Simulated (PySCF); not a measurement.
A species of formula C2H9FGeSi has this rotational fingerprint, computed with PySCF, PBE0-D3(BJ)/def2-SVP geometry optimisation, gas phase:

* Rotational constants: A = 2684, B = 1817, C = 1246 MHz
* Dipole components: |μa| = 0.23 D, |μb| = 0.16 D, |μc| = 1.36 D
* Inertial defect: -60.90 u·Å²
* κ: -0.21

**Question.** Which structure is it? (One computed conformer of each.)
A. `[CH3:1][SiH2:2][C@H:3]([F:4])[GeH3:5]` with C1–Si2–C3–F4 -175°
B. `[CH3:1][SiH2:2][GeH2:3][CH2:4][F:5]` with C1–Si2–Ge3–C4 40°, Si2–Ge3–C4–F5 38°
C. `[CH3:1][C@H:2]([F:3])[GeH2:4][SiH3:5]` with C1–C2–Ge4–Si5 71°
D. `C[Si](C)(F)[GeH3]`

**Answer.** B. It is C[SiH2][GeH2][CH2]F, an asymmetric top, point group C1. The candidates at the same level (rigid rotor, commonest isotopes):

```
               SMILES  A (MHz)  B (MHz)  C (MHz)  μa (D)  μb (D)  μc (D)  Δ (u·Å²)  point group           rotor
    C[Si](C)(F)[GeH3]     3239     1309     1278    0.63    0.01    1.85   -146.67      near Cs               –
C[SiH2][C@H](F)[GeH3]     3198     1417     1054    0.61    1.84    0.87    -34.93           C1  asymmetric top
C[C@H](F)[GeH2][SiH3]     2991     1647     1373    0.55    0.96    1.16   -107.77           C1  asymmetric top
  C[SiH2][GeH2][CH2]F     2684     1817     1246    0.23    0.16    1.36    -60.90           C1  asymmetric top
```

`C[SiH2][C@H](F)[GeH3]` has B 22 % too low; `C[C@H](F)[GeH2][SiH3]` has A 11 % too high; `C[Si](C)(F)[GeH3]` has B 28 % too low. No structure here is proved a minimum.

Cost: 4 timed runs behind this (PBE0-D3(BJ)/def2-SVP geometry optimisation; inputs of 14 atoms) took 57 s to 2.2 min of wall time each, on one thread of various AMD EPYC, Arm Neoverse and Intel Xeon processors. The hosts were shared with other jobs, which can slow a run.
